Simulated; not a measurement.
Task: Species: neutral californium. Configuration: [Xe] 4f14 5d10 5f10.25 6s1.75 6p6 7s2 (fractional occupations, a model configuration). Calculated with a radial shooting solver on a logarithmic mesh with Libxc functionals: Dirac Kohn-Sham, exchange-only PBE, spin-unpolarised, spherical densities, finite nucleus; open shells fill j = l - 1/2 first; Fermi nuclear charge, rms radius 5.84 fm (estimated from 0.836 A^(1/3) + 0.57 fm).

Spin-orbit splittings of the eigenvalues, e(l+1/2) - e(l-1/2), with zeta = 2 splitting/(2l+1) and mean radii in bohr:

| shell | occ. | splitting (eV) | zeta (eV) | <r> j=l-1/2 | <r> j=l+1/2 |
|---|---|---|---|---|---|
| 2p | 6 | 5266 | 3511 | 0.04100 | 0.05208 |
| 3p | 6 | 1233 | 822.2 | 0.1250 | 0.1448 |
| 3d | 10 | 240.7 | 96.26 | 0.1244 | 0.1301 |
| 4p | 6 | 331.7 | 221.1 | 0.2858 | 0.3240 |
| 4d | 10 | 59.54 | 23.81 | 0.3183 | 0.3293 |
| 4f | 14 | 16.32 | 4.662 | 0.3132 | 0.3185 |
| 5p | 6 | ? | ? | 0.6090 | 0.6898 |
| 5d | 10 | 12.51 | 5.005 | 0.7585 | 0.7865 |
| 5f | 10.25 | 1.590 | 0.4543 | 1.193 | 1.254 |
| 6p | 6 | 12.80 | 8.535 | 1.464 | 1.751 |

Estimate the 5p splitting.

Result: 84.27 eV (zeta = 56.18 eV).

The run behind this needed 0.22 s on one thread of Arm Neoverse V2. The host was shared with other jobs, which can slow a run.
